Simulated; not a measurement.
**Nudged elastic band run: CH5AlBNS**

input.yaml

```yaml
crystal:
  periodic: [false, false, false]
  atoms:
    - { symbol: B, position_ang: [-0.844085, -0.202693, 2.054824] }
    - { symbol: Al, position_ang: [0.095053, 0.048767, 0.173036] }
    - { symbol: S, position_ang: [2.265157, 0.342899, -0.044289] }
    - { symbol: C, position_ang: [-0.736559, 0.057541, -1.639982] }
    - { symbol: "N", position_ang: [-0.079642, 0.03095, -2.735738] }
    - { symbol: H, position_ang: [-1.341243, 0.722661, 2.659656] }
    - { symbol: H, position_ang: [-0.932811, -1.279624, 2.604279] }
    - { symbol: H, position_ang: [2.560376, 0.142445, 1.258724] }
    - { symbol: H, position_ang: [-1.83855, 0.08073, -1.766054] }
    - { symbol: H, position_ang: [0.935403, 0.005324, -2.561556] }
basis:
  gaussian: { orbitals: def2-SVP }
hamiltonian:
  xc: pbe0
  dispersion: d4
neb:
  order_check: false
  images: 9
  f_tol: 0.05
  max_iterations: 60
  final_atoms:
    - { symbol: B, position_ang: [-1.18347963, -0.20337504, 1.33941262] }
    - { symbol: Al, position_ang: [0.65644707, -0.26242586, 0.49381431] }
    - { symbol: S, position_ang: [2.67988139, 0.6158052, 0.27996568] }
    - { symbol: C, position_ang: [0.14359828, -0.09332493, -1.55538314] }
    - { symbol: "N", position_ang: [-0.30865765, -0.18870904, -2.61993134] }
    - { symbol: H, position_ang: [-2.02036862, -0.76455795, 0.65962247] }
    - { symbol: H, position_ang: [-1.27545568, -0.17260677, 2.54591735] }
    - { symbol: H, position_ang: [3.03832393, 0.34811732, 1.55525805] }
    - { symbol: H, position_ang: [-0.91964676, 0.94222293, 0.83513024] }
    - { symbol: H, position_ang: [-0.72754334, -0.27214584, -3.53090625] }
  initial_path:
    images:
      - { positions_ang: [[-0.844085, -0.202693, 2.054824], [0.095053, 0.048767, 0.173036], [2.265157, 0.342899, -0.044289], [-0.736559, 0.057541, -1.639982], [-0.079642, 0.03095, -2.735738], [-1.341243, 0.722661, 2.659656], [-0.932811, -1.279624, 2.604279], [2.560376, 0.142445, 1.258724], [-1.83855, 0.08073, -1.766054], [0.935403, 0.005324, -2.561556]] }
      - { positions_ang: [[-0.88156622, -0.18916803, 2.00741847], [0.09787255, 0.06633168, 0.16552061], [2.26813696, 0.39994385, 0.03763908], [-0.70682101, 0.03540476, -1.64596187], [-0.05233464, 0.0359077, -2.73764565], [-1.51902549, 0.51057004, 2.46202886], [-0.86524266, -1.01723985, 2.66083657], [2.5879, -0.02848269, 1.08787928], [-1.80579948, 0.07382648, -1.45553815], [0.95997898, 0.06190606, -2.5792772]] }
      - { positions_ang: [[-0.91904743, -0.17564307, 1.96001295], [0.1006921, 0.08389636, 0.15800522], [2.27111692, 0.4569887, 0.11956715], [-0.67708302, 0.01326852, -1.65194174], [-0.02502728, 0.04086541, -2.73955331], [-1.69680798, 0.29847907, 2.26440172], [-0.79767433, -0.7548557, 2.71739413], [2.615424, -0.19941038, 0.91703457], [-1.77304895, 0.06692296, -1.1450223], [0.98455497, 0.11848812, -2.5969984]] }
      - { positions_ang: [[-0.95652865, -0.1621181, 1.91260742], [0.10351166, 0.10146105, 0.15048983], [2.27409688, 0.51403354, 0.20149523], [-0.64734503, -0.00886773, -1.65792161], [0.00228009, 0.04582311, -2.74146096], [-1.87459046, 0.08638811, 2.06677459], [-0.73010599, -0.49247155, 2.7739517], [2.64294799, -0.37033806, 0.74618985], [-1.74029843, 0.06001945, -0.83450645], [1.00913095, 0.17507018, -2.6147196]] }
      - { positions_ang: [[-0.99400987, -0.14859313, 1.8652019], [0.10633121, 0.11902573, 0.14297444], [2.27707685, 0.57107839, 0.2834233], [-0.61760704, -0.03100397, -1.66390148], [0.02958745, 0.05078081, -2.74336861], [-2.05237295, -0.12570286, 1.86914745], [-0.66253766, -0.23008739, 2.83050926], [2.67047199, -0.54126575, 0.57534514], [-1.70754791, 0.05311593, -0.5239906], [1.03370693, 0.23165224, -2.6324408]] }
      - { positions_ang: [[-1.03149108, -0.13506817, 1.81779637], [0.10915076, 0.13659041, 0.13545905], [2.28005681, 0.62812324, 0.36535138], [-0.58786905, -0.05314021, -1.66988134], [0.05689481, 0.05573852, -2.74527626], [-2.23015544, -0.33779382, 1.67152031], [-0.59496932, 0.03229676, 2.88706683], [2.69799599, -0.71219344, 0.40450042], [-1.67479739, 0.04621241, -0.21347475], [1.05828291, 0.2882343, -2.650162]] }
      - { positions_ang: [[-1.06188879, -0.14872954, 1.72211962], [0.21861002, 0.05678716, 0.2071301], [2.36002172, 0.62565963, 0.34827424], [-0.44157558, -0.06117715, -1.6469817], [-0.01621568, 0.00684901, -2.72020728], [-2.18819807, -0.42314665, 1.46914074], [-0.73106659, -0.00868395, 2.81883693], [2.76606158, -0.50013129, 0.63465195], [-1.52376726, 0.22541451, -0.00375375], [0.70111766, 0.17615827, -2.82631085]] }
      - { positions_ang: [[-1.0922865, -0.16239092, 1.62644287], [0.32806928, -0.0230161, 0.27880115], [2.43998664, 0.62319602, 0.3311971], [-0.29528212, -0.0692141, -1.62408206], [-0.08932617, -0.04204051, -2.69513829], [-2.14624071, -0.50849947, 1.26676117], [-0.86716387, -0.04966465, 2.75060704], [2.83412717, -0.28806914, 0.86480348], [-1.37273713, 0.40461662, 0.20596724], [0.34395241, 0.06408224, -3.0024597]] }
      - { positions_ang: [[-1.12268421, -0.17605229, 1.53076612], [0.43752855, -0.10281935, 0.3504722], [2.51995156, 0.62073241, 0.31411996], [-0.14898865, -0.07725104, -1.60118242], [-0.16243666, -0.09093002, -2.67006931], [-2.10428335, -0.5938523, 1.06438161], [-1.00326114, -0.09064536, 2.68237714], [2.90219276, -0.07600699, 1.094955], [-1.22170701, 0.58381872, 0.41568824], [-0.01321284, -0.04799379, -3.17860855]] }
      - { positions_ang: [[-1.15308192, -0.18971367, 1.43508937], [0.54698781, -0.18262261, 0.42214326], [2.59991647, 0.61826881, 0.29704282], [-0.00269518, -0.08528799, -1.57828278], [-0.23554716, -0.13981953, -2.64500032], [-2.06232598, -0.67920512, 0.86200204], [-1.13935841, -0.13162607, 2.61414725], [2.97025835, 0.13605517, 1.32510653], [-1.07067688, 0.76302083, 0.62540924], [-0.37037809, -0.16006982, -3.3547574]] }
      - { positions_ang: [[-1.18347963, -0.20337504, 1.33941262], [0.65644707, -0.26242586, 0.49381431], [2.67988139, 0.6158052, 0.27996568], [0.14359828, -0.09332493, -1.55538314], [-0.30865765, -0.18870904, -2.61993134], [-2.02036862, -0.76455795, 0.65962247], [-1.27545568, -0.17260677, 2.54591735], [3.03832393, 0.34811732, 1.55525805], [-0.91964676, 0.94222293, 0.83513024], [-0.72754334, -0.27214584, -3.53090625]] }
```

Command:

```bash
$ dft run input.yaml --threads 2 --pin off --max-ram 3072MiB --backend cpu --events-out ev --progress --plain --runs-dir out
```

Output, in part (warnings, iteration lines):

```
NEB end point (image 0): max|allowed force component| = 1.157e-2 eV/Å (the criterion of neb.relax_end_points is 1.000e-2)
NEB end point (image 10): max|allowed force component| = 1.966e-2 eV/Å (the criterion of neb.relax_end_points is 1.000e-2)
NEB iter   1: max|band force component| = 1.282e2 eV/Å  barrier→ = 21.6657 eV  barrier← = 21.7446 eV  Δτ_max = 0.2000 Å  (347 SCF iters)
NEB iter   2: max|band force component| = 4.778e1 eV/Å  barrier→ = 11.6433 eV  barrier← = 11.7222 eV  Δτ_max = 0.2000 Å  (326 SCF iters)
NEB iter   3: max|band force component| = 2.607e1 eV/Å  barrier→ = 4.9451 eV  barrier← = 5.0241 eV  Δτ_max = 0.2000 Å  (300 SCF iters)
NEB iter   4: max|band force component| = 1.244e1 eV/Å  barrier→ = 1.9458 eV  barrier← = 2.0248 eV  Δτ_max = 0.2000 Å  (292 SCF iters)
NEB iter   5: max|band force component| = 6.695e0 eV/Å  barrier→ = 1.7754 eV  barrier← = 1.8543 eV  Δτ_max = 0.2000 Å  (290 SCF iters)
NEB iter   6: max|band force component| = 4.592e0 eV/Å  barrier→ = 1.2181 eV  barrier← = 1.2971 eV  Δτ_max = 0.2000 Å  (293 SCF iters)
NEB iter   7: max|band force component| = 2.535e0 eV/Å  barrier→ = 1.3464 eV  barrier← = 1.4254 eV  Δτ_max = 0.2000 Å  (287 SCF iters)
NEB iter   8: max|band force component| = 2.091e0 eV/Å  barrier→ = 1.5536 eV  barrier← = 1.6326 eV  Δτ_max = 0.2000 Å  (277 SCF iters)
NEB iter   9: max|band force component| = 2.620e0 eV/Å  barrier→ = 1.2250 eV  barrier← = 1.3040 eV  Δτ_max = 0.1021 Å  (292 SCF iters)
NEB iter  10: max|band force component| = 1.644e0 eV/Å  barrier→ = 0.9836 eV  barrier← = 1.0626 eV  Δτ_max = 0.2000 Å  (284 SCF iters)
NEB iter  11: max|band force component| = 1.991e0 eV/Å  barrier→ = 0.8694 eV  barrier← = 0.9484 eV  Δτ_max = 0.1000 Å  (283 SCF iters)
NEB iter  12: max|band force component| = 1.048e0 eV/Å  barrier→ = 0.8908 eV  barrier← = 0.9698 eV  Δτ_max = 0.2000 Å  (279 SCF iters)
NEB iter  13: max|band force component| = 6.622e-1 eV/Å  barrier→ = 1.0234 eV  barrier← = 1.1023 eV  Δτ_max = 0.1976 Å  (276 SCF iters)
NEB iter  14: max|band force component| = 2.403e0 eV/Å  barrier→ = 1.0932 eV  barrier← = 1.1721 eV  Δτ_max = 0.1016 Å  (280 SCF iters)
NEB iter  15: max|band force component| = 8.622e-1 eV/Å  barrier→ = 1.0458 eV  barrier← = 1.1247 eV  Δτ_max = 0.2000 Å  (280 SCF iters)
NEB iter  16: max|band force component| = 8.068e0 eV/Å  barrier→ = 1.1161 eV  barrier← = 1.1951 eV  Δτ_max = 0.1004 Å  (280 SCF iters)
NEB iter  17: max|band force component| = 2.302e0 eV/Å  barrier→ = 0.9074 eV  barrier← = 0.9864 eV  Δτ_max = 0.2000 Å  (280 SCF iters)
NEB iter  18: max|band force component| = 1.827e0 eV/Å  barrier→ = 1.0869 eV  barrier← = 1.1658 eV  Δτ_max = 0.1970 Å  (284 SCF iters)
NEB iter  19: max|band force component| = 2.019e0 eV/Å  barrier→ = 0.8649 eV  barrier← = 0.9439 eV  Δτ_max = 0.1034 Å  (289 SCF iters)
NEB iter  20: max|band force component| = 6.121e-1 eV/Å  barrier→ = 0.8678 eV  barrier← = 0.9468 eV  Δτ_max = 0.1819 Å  (284 SCF iters)
NEB iter  21: max|band force component| = 7.489e-1 eV/Å  barrier→ = 0.8272 eV  barrier← = 0.9061 eV  Δτ_max = 0.0902 Å  (277 SCF iters)
NEB iter  22: max|band force component| = 6.987e-1 eV/Å  barrier→ = 0.7254 eV  barrier← = 0.8043 eV  Δτ_max = 0.0934 Å  (285 SCF iters)
NEB iter  23: max|band force component| = 7.441e-1 eV/Å  barrier→ = 0.6039 eV  barrier← = 0.6829 eV  Δτ_max = 0.0461 Å  (284 SCF iters)
NEB iter  24: max|band force component| = 6.569e-1 eV/Å  barrier→ = 0.5234 eV  barrier← = 0.6023 eV  Δτ_max = 0.0456 Å  (290 SCF iters)
NEB iter  25: max|band force component| = 5.035e-1 eV/Å  barrier→ = 0.4588 eV  barrier← = 0.5378 eV  Δτ_max = 0.0906 Å  (265 SCF iters)
NEB iter  26: max|band force component| = 3.568e-1 eV/Å  barrier→ = 0.4050 eV  barrier← = 0.4840 eV  CI = image 6  Δτ_max = 0.0915 Å  (259 SCF iters)
NEB iter  27: max|band force component| = 3.497e-1 eV/Å  barrier→ = 0.4383 eV  barrier← = 0.5173 eV  CI = image 6  Δτ_max = 0.0914 Å  (270 SCF iters)
NEB iter  28: max|band force component| = 5.771e-1 eV/Å  barrier→ = 0.4751 eV  barrier← = 0.5540 eV  CI = image 6  Δτ_max = 0.0457 Å  (257 SCF iters)
NEB iter  29: max|band force component| = 4.510e-1 eV/Å  barrier→ = 0.4923 eV  barrier← = 0.5713 eV  CI = image 6  Δτ_max = 0.0228 Å  (269 SCF iters)
NEB iter  30: max|band force component| = 4.765e-1 eV/Å  barrier→ = 0.5023 eV  barrier← = 0.5812 eV  CI = image 6  Δτ_max = 0.0456 Å  (262 SCF iters)
NEB iter  31: max|band force component| = 5.531e-1 eV/Å  barrier→ = 0.5222 eV  barrier← = 0.6012 eV  CI = image 6  Δτ_max = 0.0912 Å  (287 SCF iters)
NEB iter  32: max|band force component| = 7.217e-1 eV/Å  barrier→ = 0.5750 eV  barrier← = 0.6540 eV  CI = image 6  Δτ_max = 0.1823 Å  (280 SCF iters)
NEB iter  33: max|band force component| = 1.302e0 eV/Å  barrier→ = 0.7202 eV  barrier← = 0.7991 eV  CI = image 6  Δτ_max = 0.1981 Å  (277 SCF iters)
NEB iter  34: max|band force component| = 1.546e0 eV/Å  barrier→ = 0.9679 eV  barrier← = 1.0468 eV  CI = image 6  Δτ_max = 0.2000 Å  (276 SCF iters)
NEB iter  35: max|band force component| = 1.808e0 eV/Å  barrier→ = 1.1278 eV  barrier← = 1.2068 eV  CI = image 6  Δτ_max = 0.1977 Å  (277 SCF iters)
NEB iter  36: max|band force component| = 1.295e0 eV/Å  barrier→ = 1.1498 eV  barrier← = 1.2287 eV  CI = image 6  Δτ_max = 0.0951 Å  (281 SCF iters)
NEB iter  37: max|band force component| = 9.078e-1 eV/Å  barrier→ = 1.0643 eV  barrier← = 1.1433 eV  CI = image 6  Δτ_max = 0.1704 Å  (281 SCF iters)
NEB iter  38: max|band force component| = 1.077e0 eV/Å  barrier→ = 0.9743 eV  barrier← = 1.0533 eV  CI = image 6  Δτ_max = 0.1519 Å  (282 SCF iters)
NEB iter  39: max|band force component| = 8.412e-1 eV/Å  barrier→ = 0.8804 eV  barrier← = 0.9594 eV  CI = image 6  Δτ_max = 0.1948 Å  (286 SCF iters)
NEB iter  40: max|band force component| = 5.382e-1 eV/Å  barrier→ = 0.9458 eV  barrier← = 1.0247 eV  CI = image 6  Δτ_max = 0.0971 Å  (274 SCF iters)
NEB iter  41: max|band force component| = 2.882e-1 eV/Å  barrier→ = 0.9152 eV  barrier← = 0.9942 eV  CI = image 6  Δτ_max = 0.1709 Å  (266 SCF iters)
NEB iter  42: max|band force component| = 1.892e-1 eV/Å  barrier→ = 0.8983 eV  barrier← = 0.9773 eV  CI = image 6  Δτ_max = 0.0854 Å  (262 SCF iters)
NEB iter  43: max|band force component| = 1.639e-1 eV/Å  barrier→ = 0.9018 eV  barrier← = 0.9808 eV  CI = image 6  Δτ_max = 0.0430 Å  (261 SCF iters)
NEB iter  44: max|band force component| = 2.571e-1 eV/Å  barrier→ = 0.8993 eV  barrier← = 0.9783 eV  CI = image 6  Δτ_max = 0.0214 Å  (262 SCF iters)
NEB iter  45: max|band force component| = 2.380e-1 eV/Å  barrier→ = 0.8954 eV  barrier← = 0.9744 eV  CI = image 6  Δτ_max = 0.0428 Å  (268 SCF iters)
NEB iter  46: max|band force component| = 2.208e-1 eV/Å  barrier→ = 0.8896 eV  barrier← = 0.9685 eV  CI = image 6  Δτ_max = 0.0857 Å  (265 SCF iters)
NEB iter  47: max|band force component| = 1.285e-1 eV/Å  barrier→ = 0.8882 eV  barrier← = 0.9671 eV  CI = image 6  Δτ_max = 0.0652 Å  (273 SCF iters)
NEB iter  48: max|band force component| = 1.324e-1 eV/Å  barrier→ = 0.8925 eV  barrier← = 0.9715 eV  CI = image 6  Δτ_max = 0.0323 Å  (279 SCF iters)
NEB iter  49: max|band force component| = 1.200e-1 eV/Å  barrier→ = 0.8911 eV  barrier← = 0.9700 eV  CI = image 6  Δτ_max = 0.0324 Å  (250 SCF iters)
NEB iter  50: max|band force component| = 1.049e-1 eV/Å  barrier→ = 0.8907 eV  barrier← = 0.9697 eV  CI = image 6  Δτ_max = 0.0325 Å  (246 SCF iters)
NEB iter  51: max|band force component| = 1.023e-1 eV/Å  barrier→ = 0.8891 eV  barrier← = 0.9681 eV  CI = image 6  Δτ_max = 0.0325 Å  (265 SCF iters)
NEB iter  52: max|band force component| = 1.008e-1 eV/Å  barrier→ = 0.8864 eV  barrier← = 0.9654 eV  CI = image 6  Δτ_max = 0.0163 Å  (270 SCF iters)
NEB iter  53: max|band force component| = 1.121e-1 eV/Å  barrier→ = 0.8878 eV  barrier← = 0.9668 eV  CI = image 6  Δτ_max = 0.0081 Å  (240 SCF iters)
NEB iter  54: max|band force component| = 1.071e-1 eV/Å  barrier→ = 0.8885 eV  barrier← = 0.9675 eV  CI = image 6  Δτ_max = 0.0163 Å  (215 SCF iters)
NEB iter  55: max|band force component| = 1.114e-1 eV/Å  barrier→ = 0.8882 eV  barrier← = 0.9672 eV  CI = image 6  Δτ_max = 0.0326 Å  (240 SCF iters)
NEB iter  56: max|band force component| = 1.961e-1 eV/Å  barrier→ = 0.8867 eV  barrier← = 0.9657 eV  CI = image 6  Δτ_max = 0.0163 Å  (270 SCF iters)
NEB iter  57: max|band force component| = 1.104e-1 eV/Å  barrier→ = 0.8859 eV  barrier← = 0.9649 eV  CI = image 6  Δτ_max = 0.0326 Å  (251 SCF iters)
NEB iter  58: max|band force component| = 1.174e-1 eV/Å  barrier→ = 0.8848 eV  barrier← = 0.9638 eV  CI = image 6  Δτ_max = 0.0326 Å  (262 SCF iters)
NEB iter  59: max|band force component| = 1.247e-1 eV/Å  barrier→ = 0.8844 eV  barrier← = 0.9634 eV  CI = image 6  Δτ_max = 0.0326 Å  (268 SCF iters)
NEB iter  60: max|band force component| = 1.105e-1 eV/Å  barrier→ = 0.8836 eV  barrier← = 0.9626 eV  CI = image 6  Δτ_max = 0.0325 Å  (267 SCF iters)
Error: NEB band did not converge after 60 iterations: max|band force component| = 1.11e-1 eV/Å (threshold 5.0e-2); raise `neb.max_iterations` in a new run, which can start from the last band evaluated (`neb.initial_path`, with `crystal.atoms` and `neb.final_atoms` set to its first and last images), …
```

It did not converge within its limit. The band didn't meet its force threshold, so its energies are provisional: the largest band force was still 0.11 eV/Å, and over the last iterations the top stayed at 0.88 eV. Neighbouring images lie up to 1.8 Å apart, so the band is torn or far too coarse. The orbitals stay closed-shell, which can raise the energy where a bond breaks towards radicals; this wasn't checked here.

Final band (atoms are numbered from 1 in the order of the input):

```json
{"image": "0", "path coordinate (Å)": "0.00", "energy (eV)": "0.00", "C4–H9 (Å)": "1.11", "B1–H9 (Å)": "3.96"}
{"image": "1", "path coordinate (Å)": "1.78", "energy (eV)": "0.08", "C4–H9 (Å)": "1.11", "B1–H9 (Å)": "3.97"}
{"image": "2", "path coordinate (Å)": "3.55", "energy (eV)": "0.01", "C4–H9 (Å)": "1.11", "B1–H9 (Å)": "3.97"}
{"image": "3", "path coordinate (Å)": "5.33", "energy (eV)": "0.15", "C4–H9 (Å)": "1.11", "B1–H9 (Å)": "4.01"}
{"image": "4", "path coordinate (Å)": "7.11", "energy (eV)": "0.01", "C4–H9 (Å)": "1.11", "B1–H9 (Å)": "3.90"}
{"image": "5", "path coordinate (Å)": "8.88", "energy (eV)": "0.26", "C4–H9 (Å)": "1.12", "B1–H9 (Å)": "2.91"}
{"image": "6", "path coordinate (Å)": "10.66", "energy (eV)": "0.88", "C4–H9 (Å)": "1.53", "B1–H9 (Å)": "1.38"}
{"image": "7", "path coordinate (Å)": "12.47", "energy (eV)": "0.14", "C4–H9 (Å)": "2.78", "B1–H9 (Å)": "1.22"}
{"image": "8", "path coordinate (Å)": "14.28", "energy (eV)": "0.10", "C4–H9 (Å)": "3.26", "B1–H9 (Å)": "1.22"}
{"image": "9", "path coordinate (Å)": "16.09", "energy (eV)": "0.13", "C4–H9 (Å)": "2.77", "B1–H9 (Å)": "1.30"}
{"image": "10", "path coordinate (Å)": "17.90", "energy (eV)": "-0.08", "C4–H9 (Å)": "2.81", "B1–H9 (Å)": "1.28"}
```

Run time: 13 min on 2 threads of Intel(R) Xeon(R) 6975P-C (Granite Rapids) (shared host), peak memory 0.26 GiB.
